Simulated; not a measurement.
Reaction (redistribution): `OB[SiH2][AlH2]` + `[AlH2][SiH2]C[SiH3]` → `[AlH2][SiH2]BC[SiH3]` + `O[SiH2][AlH2]`

Computed with an electronic-structure code on PBE0-D4/def2-TZVP structures; ΔE is electronic, products minus reactants. CCSD(T)/CBS adds triple-zeta CCSD(T) − MP2 to the extrapolated MP2 energy (def2 sets, frozen cores). Functionals use def2-TZVPP. B3LYP here is the variant with VWN-RPA as its local correlation; programs differ in this. One conformer a species, not always the lowest.

CCSD(T)/CBS gives +11.2 kcal/mol.

(1) Another level gave +12.6 kcal/mol. Which?
A. r2SCAN-D4/def2-TZVPP
B. PBE-D4/def2-TZVPP
C. B3LYP/def2-TZVPP
D. MP2/def2-TZVPP

Largest T1 diagnostic among the species: 0.015.

## Answers

(1) A. r2SCAN-D4 12.6, B3LYP 9.9, MP2/def2-TZVPP 11.2, PBE-D4 14.3 kcal/mol.

The D4 term adds +1.0 kcal/mol with B3LYP and +0.5 kcal/mol with PBE0; it sums over pairs of atoms, weighted by their polarisabilities, and B3LYP, whose exchange is more repulsive, gets the larger term. In def2-TZVPP, CCSD(T) changes the Hartree–Fock value by +5.7 kcal/mol (the triples alone add +1.0 kcal/mol) and MP2 changes it by +5.2 kcal/mol.

CCSD(T)/CBS has its own doubt, a few kJ/mol and more with outer-core shells, so smaller differences from it don't rank the levels.

Wall-clock times of runs on species here (8 to 15 atoms): PBE-D4/def2-TZVPP single point (4 runs), 1.4 to 3.6 s each; CCSD(T)/def2-TZVPP single point (4 runs), 28 s to 17 min each. They ran on 2 to 4 threads of various AMD EPYC and Arm Neoverse processors. The hosts were shared, and the program was a development build.
